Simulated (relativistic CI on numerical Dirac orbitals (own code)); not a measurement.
Computed by Dirac-Coulomb-Breit CI, separate exchange-only KLI orbitals for each configuration, model QED, unscaled Slater integrals (own radial code, finite nucleus).

The strongest absorption lines from the ground level of an ion, among the configurations computed and to levels below about 54200 eV (vacuum wavelength in Å, gf): 0.2487 (4.6e-05), 0.2549 (0.034), 0.2644 (0.058), 0.3132 (0.083), 0.3490 (0.0056), 0.3507 (0.26), 0.8517 (0.63), 49.469 (0.0023).

(1) Which ion is it?
A. Lv CXIII
B. Cf XCV
C. Bh CIV
D. Lv CXI

Results:

(1) A. Lv CXIII has 4 electrons and the ground level 2s² ¹S0; the strongest line goes to 2s2p ¹P°1. The pattern of lines fixes the number of electrons, and along that sequence the line energies rise steadily with the charge (about as its square where n changes within one kind of shell, about linearly where n is kept but much faster in heavy ions where fine structure, which grows about as Z⁴, sets the gap, and irregularly where shells cross), which fixes Z. Configurations outside the model, such as inner-shell arrays, can give stronger lines. At this charge energies of transitions that change n are usually good to better than 1 %, and those within a shell (Δn = 0) to a few per cent.

LS names give the leading component of a level, which can be under half, so a name can repeat, a term be missing and a line seem to break the LS rules.

The run behind this needed 0.51 s on one thread (processor not recorded).
